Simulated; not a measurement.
Values are calculated unless marked as measured or tabulated.
Problem. The mean radii <r> (bohr) of the occupied orbitals of an atom or ion are listed with their occupations. Code: a radial shooting solver on a logarithmic mesh with Libxc functionals. Model: scalar-relativistic Kohn-Sham, PBEsol, spin-polarised, spherical densities, finite nucleus; Fermi nuclear charge, rms radius of each element as measured or else 0.836 A^(1/3) + 0.57 fm.

orbital  occ.      <r>
1s up       1  0.01365
1s down     1  0.01365
2s up       1  0.05672
2s down     1  0.05672
2p up       3  0.05261
2p down     3  0.05261
3s up       1   0.1377
3s down     1   0.1377
3p up       1   0.1386

Name the element and its charge. Open shells, if any, are filled with parallel spins first.

Solution. Z = 92, uranium, charge +79: U79+ in [Ne] 3s2 3p1. The 1s radius gives Z: for a bare nucleus <r> = (2 gamma + 1)/(2Z) with gamma = sqrt(1 - (Z/c)^2), 0.01349 bohr for Z = 92, and screening makes it slightly larger (0.01365 here). The occupations add up to 13, and the charge is Z minus that.

Cost: the run behind this took 0.11 s of wall time on one thread (processor not recorded).
